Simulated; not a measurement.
`CC[N]([GeH3])[SiH2]Cl` → `CC[NH][GeH3]` + `[SiH]Cl` at 600 K and 1 bar (silylene formation by 1,1-elimination).

Gas-phase electronic energies from the program, PBE0-D4/def2-TZVP geometries. CCSD(T)/CBS is the MP2 limit (def2-TZVPP, def2-QZVPP) plus CCSD(T) − MP2 in def2-TZVPP, frozen cores. This one scheme is used for every species. For Ge outer-core shells are correlated without core-valence functions, which leaves a few kJ/mol of doubt a bond. Scalar relativity is left out up to krypton. One conformer a species, not always the lowest.

```csv
species,CCSD(T)/CBS energy (Eh),H − E (kJ/mol),S (J/(mol·K))
`CC[N]([GeH3])[SiH2]Cl`,-2961.87329,391.7,560.2
`CC[NH][GeH3]`,-2212.32878,341.1,437.9
`[SiH]Cl`,-749.43948,44.3,282.6
```

H − E and S are ideal-gas, rigid-rotor, harmonic terms from PBE0-D4/def2-TZVP, for one conformer and one mirror image of each species. 1 Eh = 2625.50 kJ/mol, R = 8.31446 J/(mol·K).

Problem. By hand: ΔE, ΔH, ΔS and ΔG.

Solution. ΔE = (-2212.32878) + (-749.43948) − (-2961.87329) = 0.10503 Eh = 275.8 kJ/mol. Δ(H − E) = 341.1 + 44.3 − 391.7 = -6.3, so ΔH = 269.5 kJ/mol. ΔS = 437.9 + 282.6 − 560.2 = 160.3 J/(mol·K). ΔG = 269.5 − 600 × (160.3)/1000 = 173.3 kJ/mol.

Problem. By hand: the equilibrium constant, and the temperature at which ΔG would vanish if ΔH and ΔS stayed fixed.

Solution. log₁₀ K = −ΔG/(RT ln 10) = -15.1. ΔG = 0 at ΔH/ΔS = 1681 K.

The number of gas molecules changes by +1, which sets the sign of ΔS. A doubt of 5 kJ/mol in ΔE shifts log₁₀ K by 0.4 here. Other conformers and mirror images would add mixing entropy, several J/(mol·K) or more a flexible species. Modes under 60 cm⁻¹, often nearly free rotors, make the harmonic entropy too high. These are equilibria of isolated gas molecules and say nothing of rates. Largest T1 diagnostic: 0.013 (customary marks: 0.02 for closed shells, 0.045 for open ones).

Wall times of runs on species here (3 to 16 atoms): PBE0-D4/def2-TZVPP single point (3 runs), 0.91 to 4.8 s each on 2 to 3 threads, plus one NVIDIA H100 GPU for one of the runs; PBE0-D4/def2-TZVP vibrational analysis (3 runs), 11 s to 1.8 min each on 2 to 3 threads, plus one NVIDIA H100 GPU for 2 of the runs. The processor was AMD EPYC 7R13 (where recorded). Some hosts and some GPUs were shared, so the times are rough. The program was a development build.
